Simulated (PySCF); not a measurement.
$^{17}$O chemical shifts

Theoretical values (PySCF): geometry: GFN2-xTB, NMR shieldings at PBE0/pcSseg-1/GIAO. A single conformation, averaged over atoms made equivalent by symmetry, fast rotation or ring inversion, no relativistic terms, isolated molecule.

Shieldings were converted by a linear fit to measured shifts: $^{17}$O (scatter 10.7 ppm rms, 12.2 ppm with the 3 outliers that the fit left out vs liquid water, solution or neat liquid). Occasional misses reach two or three times the rms, and more in compound classes unlike the fitted ones.

Q: Give the $^{17}$O shifts of `COC1=CC(C)=C[SiH2]1`, `C=CCc1ccco1`, `C=CO[SiH2]CC(=O)N(C)C`, `C[C@@H]([C@H](F)S(=O)(=O)Cl)C(F)(F)F`, `C[SiH2]C#C[Si@@H]1OCC[C@@H]1Cl`, `CC(C)O[Si@H]1C[C@@H](C#N)C1`, `CC#C[C@H]1CO[SiH2]C1`.

A: 
```tsv
compound	environment	δ (ppm)
COC1=CC(C)=C[SiH2]1	ether oxygen	78.7
C=CCc1ccco1	aromatic ring oxygen	241.7
[CH2:1]=[CH:2][O:3][SiH2:4][CH2:5][C:6](=[O:7])[N:8]([CH3:9])[CH3:10]	O7: amide-type carbonyl oxygen	338.9
[CH2:1]=[CH:2][O:3][SiH2:4][CH2:5][C:6](=[O:7])[N:8]([CH3:9])[CH3:10]	O3: oxygen bonded to C, Si	72.8
[CH3:1][C@@H:2]([C@H:3]([F:4])[S:5](=[O:6])(=[O:7])[Cl:8])[C:9]([F:10])([F:11])[F:12]	O6: S=O oxygen	243.9
[CH3:1][C@@H:2]([C@H:3]([F:4])[S:5](=[O:6])(=[O:7])[Cl:8])[C:9]([F:10])([F:11])[F:12]	O7: S=O oxygen	226.8
C[SiH2]C#C[Si@@H]1OCC[C@@H]1Cl	oxygen bonded to C, Si, in a 5-membered ring	0.0
CC(C)O[Si@H]1C[C@@H](C#N)C1	oxygen bonded to C, Si	38.6
CC#C[C@H]1CO[SiH2]C1	oxygen bonded to C, Si, in a 5-membered ring	-9.5
```

Q: Match the shifts 526.9, 328.5, 252.4, 51.5, 4.1 ppm to `CCc1coc([SiH3])c1`, `C=C/C=C/C=C\O[SiH3]`, `C#C[C@@H]1[C@H]2CO[C@@H]1C2`, `O=C1CCc2c(Cl)cccc21`, `C#C[C@](C)(CC(N)=O)[SiH2]C`.

A: 526.9: O=C1CCc2c(Cl)cccc21 (ketone oxygen); 328.5: C#C[C@](C)(CC(N)=O)[SiH2]C (amide-type carbonyl oxygen); 252.4: CCc1coc([SiH3])c1 (aromatic ring oxygen); 51.5: C=C/C=C/C=C\O[SiH3] (oxygen bonded to C, Si); 4.1: C#C[C@@H]1[C@H]2CO[C@@H]1C2 (ether oxygen).

In solution the two oxygens of a carboxylic acid give one averaged line by proton exchange, and hydrogen bonding shields acid and N–H amide carbonyl oxygens by tens of ppm; neither is in these numbers.

Time and hardware: 12 timed runs behind this (PBE0/pcSseg-1 NMR shielding; inputs of 16 to 23 atoms) took 23 s to 2.1 min of wall time each (median 61 s), on one thread of various AMD EPYC, Arm Neoverse and Intel Xeon processors (where recorded). Some hosts were shared with other jobs.
